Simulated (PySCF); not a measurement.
# Telling isomers of C₇H₇N₂P apart by NMR

PySCF 2.14.0 with density-fitted response routines calculation with GFN2-xTB structure and PBE0/pcSseg-1 with gauge-including orbitals; one conformer, no relativistic terms, no solvent, equivalent nuclei averaged.

δ = σ(ref) − σ, references computed at the same level: TMS for ¹H (σref 31.72), ¹³C (σref 186.93). Splittings of carbon signals by F and P are missing where no couplings were computed. Where no couplings were computed, multiplicities follow the n + 1 count of equivalent neighbours, and m marks all less simple cases (inequivalent or close neighbours, rings, F or P nearby). Shifts are as computed. Against solution values, carbons near 30 ppm lie about +3 ppm off and those near 130 ppm about +5 ppm. Of 1211 compounds with measured shifts, 218 miss one by over three times the rms of a fit or turn the order of signals round; such compounds aren't used in these exercises.

(1) Tabulate the signals of `C#Cc1pcnn1CC=C`, `Cc1nn2ccccc2p1`, `N#Cc1pccn1C1CC1` and their relative energies.

(2) What is the quickest way to tell C#Cc1pcnn1CC=C from N#Cc1pccn1C1CC1?

(3) What is the quickest way to tell Cc1nn2ccccc2p1 from N#Cc1pccn1C1CC1?

(4) What is the quickest way to tell C#Cc1pcnn1CC=C from Cc1nn2ccccc2p1?

## Answers

(1) 
```json
{"SMILES": "C#Cc1pcnn1CC=C", "carbon types": "2×C 3×CH 2×CH2", "δC": "167.5, 158.7, 141.6, 128.4, 105.2, 80.1, 60.0", "δH": "8.78 (m, 1H), 6.15 (m, 1H), 5.83 (m, 1H), 5.67 (m, 1H), 5.18 (d, 2H), 3.96 (s, 1H)", "E rel. (kcal/mol)": "68.0"}
{"SMILES": "Cc1nn2ccccc2p1", "carbon types": "2×C 4×CH 1×CH3", "δC": "188.6, 174.9, 137.5, 133.1, 127.2, 119.3, 21.6", "δH": "8.94 (m, 1H), 8.32 (m, 1H), 7.23 (m, 1H), 7.10 (m, 1H), 3.05 (m, 3H)", "E rel. (kcal/mol)": "0.0"}
{"SMILES": "N#Cc1pccn1C1CC1", "carbon types": "2×C 3×CH 2×CH2", "δC": "142.1, 140.7, 128.6, 120.1, 34.0, 12.9", "δH": "7.54 (m, 1H), 7.00 (m, 1H), 4.25 (m, 1H), 1.26 (m, 2H), 1.04 (m, 2H)", "E rel. (kcal/mol)": "28.1"}
```

Energies are electronic energies at PBE0/pcSseg-1 on these geometries, without zero-point or thermal terms, each for the one conformer computed, which needn't be the lowest.

(2) Count the carbon signals: 7 against 6. The first has a terminal =CH2 carbon at 128.4 ppm, the second a three-membered-ring carbon (CH) at 34.0 ppm. Their most deshielded carbons lie at 167.5 and 142.1 ppm. In the proton spectra the most deshielded non-exchanging signals are 8.78 (m, 1H) and 7.54 (m, 1H).

(3) Count the carbon signals: 7 against 6. The first has a methyl carbon on an aromatic ring (CH3) at 21.6 ppm, the second a three-membered-ring carbon (CH) at 34.0 ppm. Their most deshielded carbons lie at 188.6 and 142.1 ppm. In the proton spectra the most deshielded non-exchanging signals are 8.94 (m, 1H) and 7.54 (m, 1H).

(4) Both give the same number of carbon signals, but DEPT or the intensities differ. The first has a terminal =CH2 carbon at 128.4 ppm, the second a methyl carbon on an aromatic ring (CH3) at 21.6 ppm. Their most deshielded carbons lie at 167.5 and 188.6 ppm.

Timing: 3 timed runs behind this (PBE0/pcSseg-1 NMR shielding; inputs of 17 atoms) took 37 to 42 s of wall time each, on one thread of Arm Neoverse V1 (where recorded). Some hosts were shared with other jobs.
